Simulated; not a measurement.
Es2+, configuration [Rn] 5f10 7s1 (not the ground configuration). Calculated with a radial shooting solver on a logarithmic mesh with Libxc functionals: scalar-relativistic Kohn-Sham, LDA (Slater exchange, Perdew-Wang correlation), spin-polarised, spherical densities, finite nucleus; open shells are filled with parallel spins first (spin-orbit coupling, left out, can overturn this in heavy ions); Fermi nuclear charge, rms radius 5.85 fm (estimated from 0.836 A^(1/3) + 0.57 fm).

Normalised radial functions P(r) = r R(r), r in bohr:

| r | 5f up | 7s up |
|---|---|---|
| 0.0009436 | 0.0000 | 0.0318 |
| 0.001299 | 0.0000 | 0.0380 |
| 0.001775 | 0.0000 | 0.0442 |
| 0.002425 | 0.0000 | 0.0501 |
| 0.003313 | 0.0000 | 0.0545 |
| 0.004527 | 0.0000 | 0.0558 |
| 0.006234 | 0.0000 | 0.0513 |
| 0.008516 | 0.0001 | 0.0382 |
| 0.01163 | 0.0004 | 0.0144 |
| 0.01589 | 0.0011 | -0.0198 |
| 0.02171 | 0.0033 | -0.0572 |
| 0.0299 | 0.0095 | -0.0813 |
| 0.04085 | 0.0252 | -0.0668 |
| 0.05581 | 0.0618 | -0.0014 |
| 0.07625 | 0.1369 | 0.0852 |
| 0.105 | 0.2691 | 0.1091 |
| 0.1434 | 0.4335 | 0.0034 |
| 0.196 | 0.5423 | -0.1401 |
| 0.2677 | 0.4445 | -0.1075 |
| 0.3658 | 0.0503 | 0.1202 |
| 0.5037 | -0.5321 | 0.2104 |
| 0.6881 | -0.9549 | -0.0552 |
| 0.9401 | -1.0146 | -0.3329 |
| 1.284 | -0.7830 | -0.2046 |
| 1.755 | -0.4708 | 0.2542 |
| 2.416 | -0.2189 | 0.6326 |
| 3.301 | -0.0782 | 0.6270 |
| 4.51 | -0.0187 | 0.3493 |
| 6.161 | -0.0025 | 0.1034 |
| 8.417 | -0.0001 | 0.0141 |

5f up: eigenvalue -26.292 eV, 1 radial node at r = 0.377 bohr, <r> = 1.09 bohr, 90 % of the charge inside 1.74 bohr. 7s up: eigenvalue -18.134 eV, 6 radial nodes at r = 0.0134, 0.0561, 0.144, 0.314, 0.656, 1.49 bohr, <r> = 3.10 bohr, 90 % of the charge inside 4.40 bohr.

Timing: the calculation behind this took 0.38 s of wall time on one thread (processor not recorded).
